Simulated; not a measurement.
U4+, 88 electrons, occupied as [Rn] 5f2. All-electron calculation, Dirac Kohn-Sham, LDA (Slater exchange, VWN5 correlation), spin-unpolarised, spherical densities, finite nucleus; open shells fill j = l - 1/2 first; Fermi nuclear charge, rms radius 5.8571 fm. Program: a radial shooting solver on a logarithmic mesh with Libxc functionals.

Spin-orbit splittings of the eigenvalues, e(l+1/2) - e(l-1/2), with zeta = 2 splitting/(2l+1) and mean radii in bohr:

shell  occ.  splitting (eV)  zeta (eV)  <r> j=l-1/2  <r> j=l+1/2
2p        6            3823       2548      0.04578      0.05600
3p        6           880.5      587.0       0.1383       0.1567
3d       10           178.9      71.55       0.1351       0.1405
4p        6           229.8      153.2       0.3184       0.3551
4d       10           42.30      16.92       0.3518       0.3628
4f       14           11.02      3.150       0.3520       0.3575
5p        6           54.82      36.54       0.6938       0.7730
5d       10           8.167      3.267       0.8651       0.8929
5f        2          0.9763     0.2789        1.317        1.343
6p        6           9.969      6.646        1.591        1.786
6d        0           1.053     0.4213        2.301        2.367
6f        0          0.1213    0.03465        4.019        4.057
7p        0           2.451      1.634        3.382        3.698

The calculation behind this needed 0.18 s of wall time on one thread (processor not recorded).
